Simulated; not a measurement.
Consider the formal loss of a carbene: `C[CH](C)[Zn][Cl]` → `C[CH2][Zn][Cl]` + `[CH2]` (triplet).

Computed with an electronic-structure code on PBE0-D4/def2-TZVP structures; ΔE is electronic, products minus reactants. CBS: MP2 limit from def2 TZ/QZ plus the TZ coupled-cluster correction, frozen cores. This one scheme is used for every species. Functionals use def2-TZVPP. B3LYP here is the variant with VWN-RPA as its local correlation; programs differ in this. HSE06 is defined as in plane-wave codes. Triplets are unrestricted, without spin–orbit coupling. Scalar relativity is left out up to krypton. Each species was taken in one conformer, which may not be the lowest.

| level | ΔE (kJ/mol) | difference from CCSD(T)/CBS |
| --- | --- | --- |
| LDA (SPW92) | 502.4 | 74.4 |
| PBE-D4 | 434.4 | 6.4 |
| revPBE-D4 | 422.7 | -5.3 |
| BLYP-D4 | 420.7 | -7.3 |
| r2SCAN-D4 | 405.0 | -23.0 |
| B97M-V | 427.6 | -0.4 |
| PBE0-D4 | 424.7 | -3.3 |
| B3LYP-D4 | 419.7 | -8.3 |
| r2SCANh-D4 | 402.9 | -25.1 |
| r2SCAN0-D4 | 400.2 | -27.8 |
| HSE06-D4 | 424.9 | -3.1 |
| BHLYP-D4 | 407.1 | -20.9 |
| CAM-B3LYP-D4 | 423.2 | -4.8 |
| ωB97X-V | 436.9 | 8.9 |
| PBE-QIDH | 423.3 | -4.7 |
| PBE | 426.9 | -1.1 |
| revPBE | 400.3 | -27.7 |
| BLYP | 404.6 | -23.4 |
| r2SCAN | 402.9 | -25.1 |
| B3LYP | 407.8 | -20.2 |
| r2SCAN0 | 397.8 | -30.2 |
| HSE06 | 419.0 | -9.0 |
| BHLYP | 398.3 | -29.7 |
| CAM-B3LYP | 416.7 | -11.3 |
| LC-ωPBE | 413.1 | -14.9 |
| RPA@PBE/def2-TZVPP | 412.0 | -16.0 |
| HF/def2-SVP | 284.3 | -143.7 |
| MP2/def2-SVP | 424.4 | -3.6 |
| CCSD/def2-SVP | 405.5 | -22.5 |
| CCSD(T)/def2-SVP | 414.8 | -13.2 |
| HF/def2-TZVPP | 275.0 | -153.0 |
| MP2/def2-TZVPP | 431.2 | 3.2 |
| SCS-MP2/def2-TZVPP | 430.6 | 2.6 |
| CCSD/def2-TZVPP | 405.2 | -22.8 |
| CCSD(T)/def2-TZVPP | 417.4 | -10.6 |
| MP2/def2-QZVPP | 437.2 | 9.2 |
| SCS-MP2/def2-QZVPP | 438.0 | 10.0 |
| HF/CBS(def2) | 274.7 | -153.3 |
| MP2/CBS(def2) | 441.8 | 13.8 |
| CCSD/CBS(def2) | 415.8 | -12.2 |
| CCSD(T)/CBS | 428.0 | 0 |

Largest T1 diagnostic among the species: 0.013.

In def2-TZVPP, CCSD(T) changes the Hartree–Fock value by +142.4 kJ/mol (the triples alone add +12.2 kJ/mol) and MP2 changes it by +156.2 kJ/mol. From PBE to PBE0 (25 % exact exchange), in def2-TZVPP and without D4, ΔE moves by −8.6 kJ/mol.

CCSD(T)/CBS has its own doubt, a few kJ/mol, so smaller differences from it don't rank the levels.

Wall-clock times of runs on species here (3 to 12 atoms): CCSD(T)/def2-SVP single point, 0.46 s on 2 threads; revPBE-D4/def2-TZVPP single point (3 runs), 0.46 to 2.2 s each on 2 to 4 threads; BHLYP-D4/def2-TZVPP single point (3 runs), 0.41 to 3.7 s each on 2 to 4 threads; r2SCAN-D4/def2-TZVPP single point (3 runs), 0.91 to 4.3 s each on 2 to 4 threads; B97M-V/def2-TZVPP single point (3 runs), 1.1 to 8 s each on 2 to 4 threads; PBE0-D4/def2-TZVP vibrational analysis (3 runs), 1.9 s to 3.1 min each on 2 to 4 threads. They ran on various AMD EPYC, Arm Neoverse and Intel Xeon processors. The hosts were shared, so the times are rough. The program was a development build.
